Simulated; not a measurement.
Family: 14-atom H-ended SiGe nanodots. All species are isolated molecules in the gas phase. Each species was relaxed from one start; no search for lower structures was made at this level. All members: neutral, multiplicity 1. Level: PBE0-D3(BJ)/def2-SVP // PBE-D3(BJ)/def2-SVP, beside PBE-D3(BJ)/def2-SVP at the same geometries.  The sites of the replaced atoms aren't shown; other arrangements give other values. The removal energy is E(N − 1 electrons) − E(N electrons) at the parent's geometry.

```csv
species,"vertical ionisation energy (Delta-SCF), PBE (eV)","vertical ionisation energy (Delta-SCF), PBE0-D3(BJ) (eV)"
"Si4Ge10H20 nanodot, form with Ge on one chosen set of sites",7.77,withheld
"Si6Ge8H20 nanodot, form with Ge on one chosen set of sites",7.81,8.30
"Si8Ge6H20 nanodot, form with Ge on one chosen set of sites",7.85,8.34
"Si10Ge4H20 nanodot, form with Ge on one chosen set of sites",7.90,8.40
"Si12Ge2H20 nanodot, form with Ge on one chosen set of sites",7.94,8.43
Si14H20 nanodot,7.99,8.49
```

### Question
Fit y = a + b·x, y being the vertical ionisation energy (Delta-SCF) at the PBE0-D3(BJ) level, to the 5 complete rows by least squares, with x = the PBE value in eV. Give a, b and the rms residual, and predict the withheld value.

### Answer
Means of the 5 rows: x̄ = 7.898, ȳ = 8.392 eV. Σ(x − x̄)² = 0.02028 and Σ(x − x̄)(y − ȳ) = 0.02122, so b = 1.046 and a = ȳ − b·x̄ = 0.13 eV. The rms residual is 0.004 eV. At x = 7.77 the line gives 8.26 eV, outside the range of the fitted rows. The run for Si4Ge10H20 nanodot, form with Ge on one chosen set of sites gave 8.25 eV, so the line is off by 0.01 eV, which is the size of the table's rounding step.

Codes: unnamed code.
